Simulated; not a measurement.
Ideal-gas functions of CH2AlFTe, SMILES `F[CH]1[AlH][Te]1` at 500 K and 1 bar, from a frequency run at PBE0-D4/def2-TZVP.

Molar mass 187.61 g/mol, point group C1 (symmetry number 1), electronic degeneracy 1, moments of inertia 106.616, 228.036, 319.522 u Å². Harmonic wavenumbers (cm⁻¹, unscaled): 194, 248, 369, 412, 443, 492, 652, 892, 1079, 1312, 1978, 3140.

Use S(trans) = R[1.5 ln M + 2.5 ln T − 1.1517]; rotational temperatures θ = 24.2544 K / I; S(rot) = R[ln(√π/σ · √(T³/θAθBθC)) + 1.5]; for each mode x = 1.438777 ν̃/T, S = R[x/(eˣ − 1) − ln(1 − e⁻ˣ)] and H = RT x/(eˣ − 1); 1 cm⁻¹ = 0.0119627 kJ/mol; R = 8.31446 J/(mol·K).

Task: By hand: the entropy, in J/(mol·K).

Result: Translation 184.9. Rotation: θ = 0.2275, 0.1064, 0.0759 K, giving 120.9. Vibration, mode by mode: 13.27, 11.29, 8.20, 7.37, 6.84, 6.09, 4.20, 2.44, 1.59, 0.93, 0.19, 0.01, in all 62.4. Electronic 0.0. Sum 368.2 J/(mol·K).

Task: By hand: H − E and G − E in kJ/mol, counted from the electronic energy.

Result: Zero-point energy ½ × 11211 × 0.0119627 = 67.1; thermal vibration 17.8; translation, rotation and pV give 4 RT = 16.6. H − E = 101.5 kJ/mol, and G − E = 101.5 − 500 × 368.2/1000 = -82.6 kJ/mol.

Vibration gives 17 % of the entropy. The sum counts one conformer and one mirror image; others add a mixing term.

Wall-clock times of runs on this molecule (6 atoms): PBE0-D4/def2-TZVP relaxation, 41 s; PBE0-D4/def2-TZVP vibrational analysis, 1.8 min. They ran on 2 threads of Arm Neoverse V1. The hosts were shared, so the times are rough. The program was a development build.
